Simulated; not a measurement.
The numbers below are computed, except where a source is named.
The mean radii <r> (bohr) of the occupied orbitals of an atom or ion are listed with their occupations. Level of theory: Dirac Kohn-Sham, PBE, spin-unpolarised, spherical densities, point nucleus (a radial shooting solver on a logarithmic mesh with Libxc functionals).

orbital  occ.      <r>
1s1/2       2  0.01386
2s1/2       2  0.05744
2p1/2       2  0.04660
2p3/2       4  0.05670
3s1/2       2   0.1495
3p1/2       2   0.1406
3p3/2       4   0.1588
3d3/2       4   0.1370
3d5/2       6   0.1424
4s1/2       2   0.3256
4p1/2       2   0.3242
4p3/2       4   0.3605
4d3/2       4   0.3579
4d5/2       6   0.3688
4f5/2       6   0.3597
4f7/2       8   0.3651
5s1/2       2   0.6827
5p1/2       2   0.7118
5p3/2       4   0.7911
5d3/2       4   0.8919
5d5/2       6   0.9204
6s1/2       2    1.511
6p1/2       2    1.691
6p3/2       4    1.920
7s1/2       2    3.767
5f5/2       2    1.541

Name the element and its charge. Open shells, if any, fill j = l - 1/2 first.

Answer. Z = 91, protactinium, charge +1: Pa+ in [Rn] 5f2 7s2. The 1s radius gives Z: for a bare nucleus <r> = (2 gamma + 1)/(2Z) with gamma = sqrt(1 - (Z/c)^2), 0.01371 bohr for Z = 91, and screening makes it slightly larger (0.01386 here). The occupations add up to 90, and the charge is Z minus that.

Run time: the run behind this needed 0.26 s (wall time) on one thread (processor not recorded).
